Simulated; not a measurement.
Reactions of CH$_{4}$BBrO$_{2}$, SMILES `COB(O)Br`.

Isolated molecules relaxed with PBE0-D4/def2-TZVP; ΔE leaves out vibrations. CCSD(T)/CBS is the MP2 limit (def2-TZVPP, def2-QZVPP) plus CCSD(T) − MP2 in def2-TZVPP, frozen cores. This one scheme is used for every species. DFT in def2-TZVPP. Elements past krypton have def2 core potentials. For Br, Sn outer-core shells are correlated without core-valence functions, which leaves a few kJ/mol of doubt a bond. Scalar relativity is left out up to krypton. One conformer a species, not always the lowest.

| reaction | CCSD/CBS(def2) (eV) | r2SCAN-D4 (eV) |
| --- | --- | --- |
| `COB(O)Br` + `FCS` → `COB(F)Br` + `OCS` | -0.03 | 0.02 |
| `COB(O)Br` + ethane → `CCB(O)Br` + CH₃OH | 1.35 | 1.41 |
| `COB(O)Br` + `CCCCCCCS` → `COB(S)Br` + `CCCCCCCO` | 1.03 | 0.99 |
| `COB(O)Br` + silanol → `COB(O)O[SiH3]` + HBr | -0.42 | -0.39 |
| `COB(O)Br` + `N[SiH2]CCl` → `CN[SiH2]CCl` + `OB(O)Br` | -0.12 | -0.10 |
| `COB(O)Br` + `[CH3][SnH2][SiH3]` → `[CH3][SnH]([CH3])[SiH3]` + `OB(O)Br` | -0.84 | -0.76 |

Give the CCSD(T)/CBS values in the same order. (An estimate is asked.)

Computed: -0.03, 1.34, 1.02, -0.39, -0.12, -0.85 eV.

Largest T1 diagnostic: 0.012, for `[CH3][SnH2][SiH3]`.

Wall-clock times of runs on species here: CCSD(T)/def2-QZVPP single point (3 runs), 6.5 s to 4.8 min each. They ran on 2 threads of AMD EPYC 7R13 (where recorded). Some shared hosts; development build.
